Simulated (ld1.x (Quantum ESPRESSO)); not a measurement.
# Np (Z = 93): variants of one TM potential

Base potential:

ld1.x (Quantum ESPRESSO) 7.5 input, shortened:

```
&input
   title='Np', zed=93., rel=1, dft='PZ', iswitch=3,
   config='[Rn] 5f4 6d1 7s0 7p0'
 /
 &inputp
   pseudotype=2, tm=.true., lloc=0,
   nlcc=.true., new_core_ps=.true., rcore=1.40
 /
4
6P  2  1   6.00   0.00  2.95  2.95  0.0
6D  3  2   1.00   0.00  3.05  3.05  0.0
5F  4  3   4.00   0.00  1.40  1.40  0.0
6S  1  0   2.00   0.00  2.50  2.50  0.0
 &test
   configts(1)='5f4 6s2 6p6 6d1 7s0 7p0'
 /
```

Cutoffs, loose and tight: the cutoffs (Ry, on a coarse ladder) from which the occupation-weighted sum of valence levels, in a spherical-Bessel basis at the reference potential, stays within 10 and 1 mRy of its value at 400 Ry. They do not see the model core or the augmentation charge, which bear on the density cutoff. Test errors are all-electron minus pseudo excitation energies from the reference, over the configurations 5f4 6s2 6p6 6d1 7s2 7p0; 5f4 6s2 6p6 6d1 7s1 7p0; 5f4 6s2 6p6 6d0 7s0 7p0; 5f4 6s2 6p6 6d1 7s0 7p2; 5f3 6s2 6p6 6d0 7s0 7p0; 5f4 6s2 6p6 6d2 7s0 7p0; 5f4 6s1 6p6 6d1 7s2 7p0 (two spin-polarised tests are not counted in the largest error). A dash means not determined; rows that change the core or the reference have their own tests. The largest error is taken over the tests solved by every variant that gives reliable tests at all: 5f3 6s2 6p6 6d0 7s0 7p0; 5f4 6s1 6p6 6d1 7s2 7p0; 5f4 6s2 6p6 6d0 7s0 7p0; 5f4 6s2 6p6 6d1 7s1 7p0; 5f4 6s2 6p6 6d2 7s0 7p0.

A true bound ghost makes a file unfit for plane-wave use even where its test errors are small: the radial tests pick states by their node count and pass the ghost by. Where a test does run into it, the solver fails or the error is huge.

```csv
change,outcome,"cutoff, loose","cutoff, tight",bound ghosts,largest test error (meV)
base,generated,110 Ry,140 Ry,none,+7635
wave 6s (bound): rc 2.50 bohr becomes 6s (bound): rc 1.68 bohr,generated,110 Ry,140 Ry,none,+415
wave 6s (bound): rc 2.50 bohr becomes 6s (bound): rc 2.42 bohr,generated,110 Ry,140 Ry,none,+6814
wave 6s (bound): rc 2.50 bohr becomes 6s (bound): rc 2.72 bohr,generated,110 Ry,140 Ry,s (extra level of the local part),-13513
wave 6s (bound): rc 2.50 bohr becomes 6s (bound): rc 2.96 bohr,generated,110 Ry,140 Ry,s (extra level of the local part),-13194
wave 6s (bound): rc 2.50 bohr becomes 6s (bound): rc 3.26 bohr,generated,110 Ry,140 Ry,s (extra level of the local part),-13127
wave 6s (bound): rc 2.50 bohr becomes 6s (bound): rc 3.48 bohr,generated,110 Ry,140 Ry,s (extra level of the local part),-13128
wave 6s (bound): rc 2.50 bohr becomes 6s (bound): rc 3.74 bohr,generated,110 Ry,140 Ry,s (extra level of the local part),-13133
```

(1) What comes out with this change to the base: wave 6s (bound): rc 2.50 bohr becomes 6s (bound): rc 2.14 bohr?

(2) What comes out with this change to the base: wave 6s (bound): rc 2.50 bohr becomes 6s (bound): rc 1.86 bohr?

Answers

(1) outcome: generated; cutoff, loose: 110 Ry; cutoff, tight: 140 Ry; bound ghosts: none; largest test error (meV): +3264.

(2) outcome: generated; cutoff, loose: 110 Ry; cutoff, tight: 140 Ry; bound ghosts: none; largest test error (meV): +989.

Reading the sweep of the s radius (base included, trends over the rows without a ghost): The loose cutoff stays near 110 Ry. Bound ghosts are found at 2.72, 2.96, 3.26, 3.48, 3.74 bohr.

Run times: 10 timed runs behind this took 3 to 8.4 s of wall time each (median 4.8 s), on one thread (processor not recorded).
